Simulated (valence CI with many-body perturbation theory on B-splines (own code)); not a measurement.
Th49+: one-electron terms

Level of theory: relativistic CI+MBPT: five valence electrons over a frozen Dirac-Fock core [Kr], radial functions for each j: 7 s, 7 p, 8 d, 6 f, 4 g, 1 h, with the one-electron correlation potential Σ1 (screened to all orders), the two-electron term Σ2, the three-electron term Σ3, Breit, model QED; selected single and double excitations, second order for the rest, scaled by the run's own slope (own B-spline code, finite nucleus).

No measured spectrum was set against this ion. As an estimate, large intervals hold to a few tenths of a per cent, small ones and those within an open d or f shell to about a per cent. Excitations out of the core, of the other parity, are not computed and may begin above about 177 eV (a cautious bound); beyond it only levels of the ground parity were kept, without lifetimes.

These are the spectroscopic orbitals of the CI (the correlating ones are not listed), shaped by the core and the other valence electrons. h is the expectation value of the core's Dirac-Fock operator, without the valence repulsion; Σ1 is computed up to l = 3 at one energy for each symmetry, that of its lowest orbital but kept below the first core excitation, so for empty shells it is not the orbital's own correlation shift; Breit and QED include the response of the core.

| Orbital | h (hartree) | Σ1 (cm⁻¹) | Breit (cm⁻¹) | QED (cm⁻¹) | ⟨r⟩ (bohr) |
| --- | --- | --- | --- | --- | --- |
| 5s1/2 | -79.153 | -12373 | 11959 | 9049 | 0.5346 |
| 6s1/2 | -51.873 | -4993 | 6363 | 4901 | 0.8149 |
| 7s1/2 | -36.654 | -2620 | 3705 | 2916 | 1.157 |
| 5p1/2 | -76.496 | -12746 | 18297 | 866 | 0.5367 |
| 6p1/2 | -50.425 | -5286 | 9962 | 484 | 0.8219 |
| 7p1/2 | -35.779 | -2814 | 5841 | 293 | 1.169 |
| 5p3/2 | -72.152 | -10503 | 9653 | 1415 | 0.5718 |
| 6p3/2 | -48.092 | -4576 | 5388 | 798 | 0.8634 |
| 7p3/2 | -34.379 | -2488 | 3649 | 486 | 1.218 |
| 4d3/2 | -113.36 | -24834 | 19483 | -1516 | 0.3170 |
| 5d3/2 | -68.126 | -12101 | 8649 | -546 | 0.5649 |
| 6d3/2 | -45.885 | -5571 | 4691 | -284 | 0.8700 |
| 4d5/2 | -111.34 | -23490 | 12135 | -500 | 0.3242 |
| 5d5/2 | -67.21 | -11799 | 5494 | -111 | 0.5735 |
| 6d5/2 | -45.383 | -5401 | 3008 | -50.2 | 0.8804 |
| 4f5/2 | -101.64 | -49369 | 6672 | -1464 | 0.2941 |
| 5f5/2 | -62.999 | -11793 | 3038 | -547 | 0.5565 |
| 4f7/2 | -101.04 | -41768 | 2090 | -1039 | 0.2971 |
| 5f7/2 | -62.716 | -11231 | 1086 | -360 | 0.5598 |
| 5g7/2 | -59.564 |  | -39.7 | -263 | 0.5171 |
| 5g9/2 | -59.459 |  | -553 | -184 | 0.5188 |

Among the shells of the start configuration 4d5, Σ1 is largest in size for 4d3/2, where it is 0.10 % of h.

Lowest root of each symmetry, sizes in configuration state functions:

```
   J  Parity  Roots  Reference  Variational  Second order  Change by selected CI (cm⁻¹)  Change by second order (cm⁻¹)
 1/2    even      4         77        21650        181019                        -11110                            -23
 3/2    even      7        141        26635        418392                         -9899                            -58
 5/2    even     10        183        27580        546959                         -9755                           -106
 7/2    even      7        192        25121        536230                         -9674                           -188
 9/2    even      5        181        25738        550297                        -10249                           -172
11/2    even      3        150        25740        400682                         -9863                            -64
13/2    even      1        112        20018        402845                         -9936                            -30
 1/2     odd      7         27        31997        424748                        -17504                            -70
 3/2     odd     11         48        31988        861489                        -15885                           -202
 5/2     odd     15         61        31373       1112273                        -18711                           -232
 7/2     odd     15         63        31694       1267429                        -19120                           -430
 9/2     odd     13         54        30767       1317851                        -18142                           -569
11/2     odd     10         42        30228       1143811                        -17437                           -498
13/2     odd      7         28        31034        806527                        -17363                           -339
15/2     odd      4         15        31591        293140                        -17906                           -184
17/2     odd      2          6        30984        413643                        -16100                            -79
19/2     odd      1          2        20702        227773                        -16455                            -23
```

Time and hardware: the calculation behind this took 7 min (wall time) on one thread of Intel Xeon at 2.3 GHz. The host was shared, so the time is rough.
